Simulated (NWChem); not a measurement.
System: AlH$_{4}$SO$_{2}$F; SMILES of its parts S.[OH][Al]([OH])[F]

```xyz
9

Al     0.1067    -0.5897     0.1291
F     -1.0743    -0.7006    -1.0581
O     -0.4071    -0.4881     1.7659
H     -0.2953    -1.2084     2.3881
O      1.6432    -1.2544    -0.1968
H      1.9175    -1.5311    -1.0718
S      0.2086     1.9330     0.0530
H     -1.0060     1.9817    -0.5398
H     -0.3118     1.8141     1.2996
```
Atoms are numbered in this order, from 1.

Computed with NWChem. Pople sets run with spherical d functions. Geometry: optimised at PBE0/def2-SVP. GIAO values for the isolated, static molecule; σ is the absolute isotropic shielding, δ = σ(reference) − σ with the isolated reference molecule computed at the same levels (1H: tetramethylsilane, 17O: water).

```csv
level,δ O3 (ppm),δ H4 (ppm),δ O5 (ppm),δ H6 (ppm),σ S7 (ppm),δ H8 (ppm),δ H9 (ppm)
Hartree-Fock/6-31G*,7.3,0.98,0.1,1.05,720.4,2.46,3.70
BHandHLYP/pcSseg-1,17.2,0.95,11.6,1.13,677.9,2.70,3.94
KT2/pcSseg-1,27.8,0.75,22.6,0.91,685.6,2.47,3.73
"LDA (Slater exchange, VWN5)/pcSseg-1",___,___,___,___,___,___,___
```

Problem. What belongs in the gaps?

Solution. 
- LDA (Slater exchange, VWN5)/pcSseg-1, δ O3 (ppm): 40.7
- LDA (Slater exchange, VWN5)/pcSseg-1, δ H4 (ppm): 1.06
- LDA (Slater exchange, VWN5)/pcSseg-1, δ O5 (ppm): 33.9
- LDA (Slater exchange, VWN5)/pcSseg-1, δ H6 (ppm): 1.26
- LDA (Slater exchange, VWN5)/pcSseg-1, σ S7 (ppm): 670.7
- LDA (Slater exchange, VWN5)/pcSseg-1, δ H8 (ppm): 2.59
- LDA (Slater exchange, VWN5)/pcSseg-1, δ H9 (ppm): 3.90
